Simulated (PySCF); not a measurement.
**Finite-field polarisability of P⁻ (phosphorus, charge -1)**

[Ne] 3s2 3p4, high-spin 3P determinant. Computed with PySCF 2.14 in aug-cc-pVDZ-DK (5s4p2d, 27 functions), with scalar relativity by spin-free X2C-1e. Frozen: [Ne]. Energy changes in a uniform field (μhartree):

```tsv
axis	F (au)	HF	MP2	CCSD	CCSD(T)
x	0.0022	-101.676	-104.527	-105.674	-106.751
x	0.0044	-406.971	-418.392	-423.006	-427.316
y	0.0016	-96.829	-101.890	-106.962	-108.742
y	0.0032	-387.765	-407.441	-428.027	-435.028
```

By symmetry the remaining axis equals x.

(1) Derive α along x at CCSD(T) from the two fields.

(2) And the mean polarisability at each level?

The polarisability of an anion needs two sets of diffuse s and p functions; this basis lacks them, so these values show the method and not the converged property.

A double-zeta set is small for polarisabilities.

Answers

(1) With ΔE = −αF²/2 − γF⁴/24, α = −(16 ΔE(F) − ΔE(2F))/(6F²) = 44.10 bohr³.

(2) The components xx, yy, zz at CCSD(T) are 44.10, 84.95, 44.10, the third axis being equal by symmetry to one of the two computed. Means: HF 53.21, MP2 55.33, CCSD 56.95, CCSD(T) 57.72 bohr³.
